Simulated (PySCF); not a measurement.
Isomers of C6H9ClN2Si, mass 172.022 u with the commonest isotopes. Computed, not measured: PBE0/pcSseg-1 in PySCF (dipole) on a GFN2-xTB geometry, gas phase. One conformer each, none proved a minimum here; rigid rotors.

Problem. Order these by rotational constant C, smallest first.
A. `[NH2:1][c:2]1[cH:3][cH:4][c:5]([SiH2:6][CH2:7][Cl:8])[n:9][cH:10]1` with C4–C5–Si6–C7 -178°, C5–Si6–C7–Cl8 179°
B. `[NH2:1][c:2]1[cH:3][cH:4][cH:5][n:6][c:7]1[SiH2:8][CH2:9][Cl:10]` with N6–C7–Si8–C9 0°, C7–Si8–C9–Cl10 179°
C. `[CH3:1][NH:2][SiH2:3][c:4]1[cH:5][c:6]([Cl:7])[cH:8][cH:9][n:10]1` with C1–N2–Si3–C4 175°, N2–Si3–C4–C5 161°

Solution. A (340.4 MHz), C (379.1 MHz), B (395.6 MHz).

Problem. Order these by radius of gyration √(Σ m r²/M), largest first.
A. `[NH2:1][c:2]1[cH:3][cH:4][c:5]([SiH2:6][CH2:7][Cl:8])[n:9][cH:10]1` with C4–C5–Si6–C7 -178°, C5–Si6–C7–Cl8 179°
B. `[CH3:1][NH:2][SiH2:3][c:4]1[cH:5][c:6]([Cl:7])[cH:8][cH:9][n:10]1` with C1–N2–Si3–C4 175°, N2–Si3–C4–C5 161°
C. `[CH2:1]=[CH:2][CH2:3][Si@H:4]([Cl:5])/[N:6]=[CH:7]\[CH2:8][C:9]#[N:10]` with C1–C2–C3–Si4 -111°, C2–C3–Si4–Cl5 -51°, C3–Si4–N6–C7 -124°, N6–C7–C8–C9 117°
D. `[NH2:1][c:2]1[cH:3][cH:4][cH:5][n:6][c:7]1[SiH2:8][CH2:9][Cl:10]` with N6–C7–Si8–C9 0°, C7–Si8–C9–Cl10 179°

Solution. A (2.943 Å), C (2.832 Å), B (2.793 Å), D (2.730 Å).

Problem. Order these by rotational constant B, smallest first.
A. `[NH2:1][c:2]1[cH:3][cH:4][c:5]([SiH2:6][CH2:7][Cl:8])[n:9][cH:10]1` with C4–C5–Si6–C7 -178°, C5–Si6–C7–Cl8 179°
B. `[CH3:1][NH:2][SiH2:3][c:4]1[cH:5][c:6]([Cl:7])[cH:8][cH:9][n:10]1` with C1–N2–Si3–C4 175°, N2–Si3–C4–C5 161°
C. `[NH2:1][c:2]1[cH:3][cH:4][cH:5][n:6][c:7]1[SiH2:8][CH2:9][Cl:10]` with N6–C7–Si8–C9 0°, C7–Si8–C9–Cl10 179°

Solution. A (374.4 MHz), B (433.0 MHz), C (475.3 MHz).

| SMILES | point group | Ia (u·Å²) | Ib (u·Å²) | Ic (u·Å²) | κ | μa (D) | μb (D) | μc (D) |
| --- | --- | --- | --- | --- | --- | --- | --- | --- |
| Nc1cccnc1[SiH2]CCl | near Cs | 223.42 | 1063.25 | 1277.51 | -0.91 | 4.49 | 1.63 | 0.73 |
| CN[SiH2]c1cc(Cl)ccn1 | C1 | 183.25 | 1167.24 | 1333.16 | -0.95 | 0.12 | 0.81 | 0.18 |
| C=CC[Si@H](Cl)/N=C\CC#N | C1 | 357.60 | 1064.45 | 1336.29 | -0.81 | 0.19 | 1.45 | 0.97 |
| Nc1ccc([SiH2]CCl)nc1 | near Cs | 144.04 | 1350.01 | 1484.85 | -0.98 | 6.30 | 0.13 | 0.73 |

Timing: 4 timed runs behind this (PBE0/pcSseg-1 NMR shielding; inputs of 19 atoms) took 94 s to 3 min of wall time each, on one thread of Arm Neoverse N1 or Intel Xeon at 2.5 GHz. The hosts were shared, so the times are rough.
